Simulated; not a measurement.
Th52+, configuration [Kr] 4d2. Method: Dirac Kohn-Sham, exchange-only PBE, spin-unpolarised, spherical densities, finite nucleus; open shells fill j = l - 1/2 first; Fermi nuclear charge, rms radius 5.7848 fm; computed with a radial shooting solver on a logarithmic mesh with Libxc functionals.

Normalised radial functions P(r) = r R(r) (large component), r in bohr:

r            3p3/2    5s1/2
0.0008095   0.0075   0.1745
0.00092     0.0095   0.1899
0.001046    0.0120   0.2063
0.001188    0.0152   0.2237
0.001351    0.0192   0.2419
0.001523    0.0239   0.2597
0.001731    0.0302   0.2792
0.001967    0.0381   0.2992
0.002236    0.0479   0.3192
0.002541    0.0601   0.3389
0.002865    0.0743   0.3566
0.003256    0.0929   0.3741
0.003701    0.1160   0.3893
0.004207    0.1443   0.4014
0.004743    0.1766   0.4089
0.00539     0.2182   0.4115
0.006127    0.2686   0.4071
0.006963    0.3290   0.3941
0.007914    0.4009   0.3708
0.008923    0.4796   0.3381
0.01014     0.5768   0.2903
0.01153     0.6880   0.2278
0.0131      0.8128   0.1500
0.01489     0.9499   0.0573
0.01679     1.0865  -0.0418
0.01908     1.2361  -0.1574
0.02169     1.3817  -0.2779
0.02465     1.5124  -0.3954
0.02801     1.6137  -0.4997
0.03158     1.6664  -0.5741
0.0359      1.6589  -0.6154
0.0408      1.5654  -0.6034
0.04637     1.3674  -0.5267
0.0527      1.0523  -0.3794
0.05942     0.6479  -0.1801
0.06753     0.1112   0.0826
0.07676    -0.5057   0.3668
0.08724    -1.1550   0.6272
0.09915    -1.7734   0.8086
0.1118     -2.2618   0.8573
0.1271     -2.6218   0.7410
0.1444     -2.7691   0.4412
0.1641     -2.6880  -0.0054
0.1865     -2.4024  -0.5094
0.2103     -2.0023  -0.9176
0.239      -1.5120  -1.1486
0.2717     -1.0369  -1.0614
0.3088     -0.6396  -0.6282
0.3482     -0.3654   0.0177
0.3957     -0.1771   0.7876
0.4497     -0.0741   1.4207
0.5111     -0.0263   1.7401
0.5809     -0.0078   1.6906
0.655      -0.0020   1.3820
0.7444     -0.0004   0.9336
0.8461     -0.0001   0.5235
0.9616     0.0000   0.2410
1.093      0.0000   0.0896
1.232      0.0000   0.0286
1.401      0.0000   0.0066
1.592      0.0000   0.0011

3p3/2: eigenvalue -6601.8 eV, 1 radial node at r = 0.0692 bohr, <r> = 0.158 bohr, 90 % of the charge inside 0.236 bohr. 5s1/2 (empty): eigenvalue -2077.2 eV, 4 radial nodes at r = 0.0160, 0.0650, 0.164, 0.347 bohr, <r> = 0.518 bohr, 90 % of the charge inside 0.718 bohr.

Cost: the calculation behind this took 0.09 s of wall time on one thread (processor not recorded).
